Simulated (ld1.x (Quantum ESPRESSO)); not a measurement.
# S: RRKJ pseudisation with PBE, non-relativistic reference atom.

ld1.x (Quantum ESPRESSO) 7.5 input, shortened:

```
&input
   title='S', zed=16., rel=0, dft='PBE', iswitch=3,
   config='[Ne] 3s2 3p2'
 /
 &inputp
   pseudotype=2, tm=.false., rho0=0.001, lloc=-1, rcloc=1.00,
   nlcc=.true.
 /
2
3S  1  0   2.00   0.00  1.10  1.10  0.0
3P  2  1   2.00   0.00  1.25  1.25  0.0
 &test
   configts(1)='3s2 3p2'
 /
```

All-electron outer shells of the reference configuration (PBE, non-relativistic, ld1.x):

```tsv
shell	level (eV)	outermost node (bohr)	outermost maximum (bohr)
3s	-39.26	0.60	1.37
3p	-27.99	0.58	1.50
```

(1) Is a potential produced?

Results:

(1) No. ld1.x (Quantum ESPRESSO) 7.5 stopped with "compute_chi: n is too large": the Bessel-function wave could not be built (negative determinant in compute_phi), and the routine for χ then failed on it.

Timing: the run behind this lasted 0.05 s of wall time on one thread (processor not recorded).
